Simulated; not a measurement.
Reactions of `BN[SiH](C)Cl`.

Gas-phase electronic energies from the program, PBE0-D4/def2-TZVP geometries. CCSD(T)/CBS adds triple-zeta CCSD(T) − MP2 to the extrapolated MP2 energy (def2 sets, frozen cores). This one scheme is used for every species, atoms too. Open shells (•) are unrestricted, without spin–orbit coupling. Spin–orbit coupling would lower the free atoms: a little for B, C, Cl, Si. One conformer a species, not always the lowest.

```csv
reaction,MP2/CBS(def2) (kJ/mol)
`BN[SiH](C)Cl` → `BC[SiH](N)Cl`,118
`BN[SiH](C)Cl` + `CCl` → `C[SiH](Cl)CCl` + `BN`,54
`BN[SiH](C)Cl` + `N=C=O` → `C[SiH](Cl)N=C=O` + `BN`,-49
`BN[SiH](C)Cl` + H₂ → `BN[SiH2]C` + HCl,104
`BN[SiH](C)Cl` + `N[SiH](N)F` → `CN[SiH](N)F` + `BN[SiH2]Cl`,100
`BN[SiH](C)Cl` + `S[SiH2]Cl` → `C[SiH](Cl)S[SiH2]Cl` + `BN`,-24
`BN[SiH](C)Cl` → `CB(N)[SiH2]Cl`,83
`BN[SiH](C)Cl` + H₂ → `BN[SiH2]Cl` + CH₄,-9
`BN[SiH](C)Cl` → B• + C• + Cl• + 7 H• + N• + Si•,4432
`BN[SiH](C)Cl` + ethylmethylamine → `BN(C)CC` + `C[SiH](N)Cl`,-24
```

Problem. Give the CCSD(T)/CBS values in the same order. (Estimate.)

Solution. Computed: 118, 54, -46, 94, 95, -18, 75, -14, 4378, -22 kJ/mol.

Largest T1 diagnostic: 0.018, for `N=C=O`.

Wall-clock times of runs on species here: PBE0-D4/def2-TZVP vibrational analysis (15 runs), 0.15 s to 17 min each. They ran on 2 to 4 threads of various AMD EPYC and Intel Xeon processors (where recorded), plus one NVIDIA H100 GPU for one of the runs. Some shared hosts and GPUs; development build.
